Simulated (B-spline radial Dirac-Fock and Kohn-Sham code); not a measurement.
**Ac⁷³⁺: eigenvalues, ΔSCF and the reference**

System: Ac⁷³⁺, [Ne] 3s2 3p4.

The density-functional columns are spherical, spin-unpolarised Dirac-Kohn-Sham results without Breit or QED terms: −ε is minus the orbital energy of the initial state and ΔSCF the difference of two total energies. The reference in the last column comes from ΔSCF Dirac-Fock with Breit, self-energy and vacuum polarisation, finite nucleus, configuration average. All numbers are from a radial B-spline solver, in eV; a selection of levels is shown. The Kohn-Sham columns are given as differences from the reference. For the 1s level of heavy atoms much of the gap between ΔSCF and the reference is the Breit and QED part, -653.2 eV here; for other levels the error of the functional can be larger.

```tsv
level	LDA −ε − DF	LDA ΔSCF − DF	Dirac-Fock
K (1s)	-143.8	+650.6	113345.7
L1 (2s)	-207.7	-12.8	26162.8
L2 (2p1/2)	-133.6	+107.8	25461.6
M1 (3s)	-75.4	+4.7	10422.9
M2,3 (3p)	-59.5	+21.0	9580.5
```

Values without a named source are computed, but for edge energies of neutral atoms, which are taken from tables.
